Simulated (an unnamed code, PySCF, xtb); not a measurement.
Energy difference 4 R1 + R2 → 2 P1 + P2 + P3 + P4, each structure at its B3LYP-D3(BJ)/def2-TZVP stationary point, reached from a drawn start (curvature not checked).
P1, CH4 (SMILES C) (charge 0, multiplicity 1):
| atom | x (Å) | y (Å) | z (Å) |
|---|---|---|---|
| C | 0.0000 | 0.0000 | 0.0000 |
| H | 0.6289 | 0.6289 | 0.6289 |
| H | -0.6289 | -0.6289 | 0.6289 |
| H | 0.6289 | -0.6289 | -0.6289 |
| H | -0.6289 | 0.6289 | -0.6289 |
R1: H2 (SMILES [H][H]), charge 0, multiplicity 1.
P2: HCl (SMILES Cl), charge 0, multiplicity 1.
P3, HF (SMILES F) (charge 0, multiplicity 1):
```xyz
2

F      0.00000     0.00000     0.46223
H      0.00000     0.00000    -0.46223
```
P4: SiH4 (SMILES [SiH4]), charge 0, multiplicity 1.
R2: C2H6ClFSi (SMILES C[Si](C)(F)Cl), charge 0, multiplicity 1.

P less R. No zero-point or thermal terms.

Correlated levels freeze the cores. CBS(a, b) extrapolates the correlation energy as X⁻³ and adds the Hartree–Fock energy of set b.

The values were computed with the unnamed code (Gaussian basis) for Hartree–Fock, density functionals and correlated methods; PySCF for the D3/D4 terms; xtb for the GFN methods. No computed number here is a measurement.

### Question
Give the reaction energy at the level MP2/CBS(cc-pV(T+d)Z, cc-pV(Q+d)Z) + ΔCCSD(T)/cc-pV(T+d)Z.

### Answer
40.5 kcal/mol

### Question
What reaction energy does B3LYP-D3(BJ)/def2-TZVPP give?

### Answer
39.0 kcal/mol

### Question
Predict the reaction energy from GFN1-xTB.

### Answer
1.6 kcal/mol

The unnamed code is a quantum-chemistry and plane-wave program.
